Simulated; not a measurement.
`CCCBN`. Total charge 0; spin multiplicity 1.

```xyz
15

C    -0.2231   -0.4696   -1.9728
C     0.8583   -0.0998   -0.9712
C     0.3333    0.7044    0.2231
B    -0.5914   -0.0922    1.2168
N    -0.4741    0.0638    2.5947
H    -0.6936    0.4281   -2.3852
H     0.1871   -1.0427   -2.8080
H    -1.0101   -1.0688   -1.5101
H     1.6360    0.4762   -1.4843
H     1.3507   -1.0115   -0.6134
H    -0.2518    1.5522   -0.1650
H     1.1746    1.1555    0.7647
H    -1.4358   -0.8559    0.8315
H     0.2014    0.6747    3.0238
H    -1.0616   -0.4144    3.2554
```

**Question.** Give the diagnostics of a CCSD(T)/def2-TZVPP run (frozen core). (Best estimate.)

**Answer.** The program gave: T1 = 0.0104, largest single amplitude 0.022, largest double 0.026, (T) share of the correlation energy 3.7 %, 9 CCSD cycles. The RHF solution is stable towards an unrestricted one. T1 lies under the customary mark of 0.02 for closed shells.
